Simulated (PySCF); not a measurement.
C₃H₁₄AlNOSi.
SMILES: `C[N+](C)(C)[AlH2-][O][SiH3]`

Torsions of this conformer, `[CH3:1][N+:2]([CH3:3])([CH3:4])[AlH2-:5][O:6][SiH3:7]`: C1–N2–Al5–O6 60°, N2–Al5–O6–Si7 173°.

The closed-shell ground state was solved at several levels (PySCF, density fitting, gas phase, non-relativistic). One conformer (not necessarily the lowest) at the PBE0-D3(BJ)/def2-SVP geometry, without solvent, vibrations or thermal averaging.

```csv
level,basis functions,total energy (Eh),HOMO (eV),LUMO (eV),gap (eV),dipole (D)
B3LYP/def2-SVPD,263,-784.4549,-7.04,-0.10,6.94,5.20
PBE0/pcSseg-1,203,-784.1549,-7.22,0.65,7.87,5.29
```

**Question.** What might KT2/pcSseg-1 (203 basis functions) give for the same quantities?

**Answer.** Total energy -793.4929 Eh, HOMO -5.98 eV, LUMO -0.34 eV, gap 5.64 eV, dipole 5.17 D.

**Question.** Over all these levels, which gives the widest orbital gap and which the narrowest?

**Answer.** PBE0/pcSseg-1 (global hybrid, 25 % exact exchange) has the widest, 7.87 eV, and KT2/pcSseg-1 (GGA) the narrowest, 5.64 eV. The two share the basis. From the narrowest to the widest the HOMO moves by -1.24 eV and the LUMO by +0.99 eV.

**Question.** How far do the dipole and the HOMO energy spread over the levels?

**Answer.** The dipole runs from 5.17 to 5.29 D (mean 5.22 D) and the HOMO from -7.22 to -5.98 eV.

Wall-clock times with 21 atoms in the input: PBE0/pcSseg-1 NMR shielding, 30 s; KT2/pcSseg-1 NMR shielding, 40 s; TDDFT B3LYP/def2-SVPD, 5.4 min. They ran on one thread of Arm Neoverse V2. This isn't a like-for-like benchmark. The hosts were shared with other jobs.
